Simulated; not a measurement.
A nudged elastic band was laid between two geometries of CH$_{4}$BClSi (8 atoms, charge 0, multiplicity 1).

All numbers below come from RKS PBE-D4/cc-pVDZ.

```
movable images  : 5
climbing image  : yes
spring          : 5.0 eV/Å²
optimiser       : quadratic models (default)
start path      : IDPP
force threshold : 0.05 eV/Å
iteration limit : 60
end points      : relaxed
```

First end point:

```xyz
8
Properties=species:S:1:pos:R:3
B -0.746 1.528 -0.267
Si 0.462 0.190 0.498
C 0.461 -1.516 -0.003
Cl -0.575 -2.209 -1.203
H -1.532 1.177 -1.121
H -0.714 2.682 0.103
H 1.501 0.417 1.563
H 1.142 -2.268 0.431
```

Last end point:

```xyz
8
Properties=species:S:1:pos:R:3
B -0.748 1.527 -0.267
Si 0.461 0.191 0.500
C 0.463 -1.514 -0.003
Cl -0.572 -2.208 -1.204
H -0.719 2.681 0.102
H -1.530 1.173 -1.124
H 1.500 0.417 1.566
H 1.145 -2.268 0.430
```

Q: Which bonds break or form, and what moves?

A: No bond is made or broken. The dihedral H6–B1–Si2–C3 goes from 180 to 0°. The two ends are copies of one structure, up to a mirror image or an exchange of like atoms.

Q: What energy profile does the band end with?

A: The forces met the threshold. The highest image is number 3 of 0 to 6, 0.46 eV above the ends, which have the same energy within 2 meV. A vibrational analysis at the climbing image gives one clearly imaginary mode, 490i cm⁻¹: a first-order saddle point.

```tsv
image	path coordinate (Å)	energy (eV)	dihedral H6–B1–Si2–C3 (°)
0	0.00	0.00	180
1	0.71	0.08	-148
2	1.42	0.30	-119
3	2.13	0.46	-90
4	2.84	0.30	-61
5	3.55	0.08	-32
6	4.26	0.00	0
```

Q: What is the geometry of the highest image?

A: 
```xyz
8
Properties=species:S:1:pos:R:3
B -1.158 1.245 -0.072
Si 0.229 -0.007 0.697
C 1.023 -1.219 -0.277
Cl 0.669 -1.428 -1.984
H -2.336 0.950 -0.063
H -0.838 2.318 -0.542
H 0.626 0.064 2.147
H 1.784 -1.923 0.094
```

Q: What are the harmonic wavenumbers there?

A: 490i, 61, 143, 288, 376, 562, 598, 607, 673, 762, 884, 975, 1108, 1168, 2160, 2531, 2626, 3123 cm⁻¹.

Time of the run: 2.4 min on 1 thread of Arm Neoverse V1, on a shared host, peak memory 0.12 GiB.
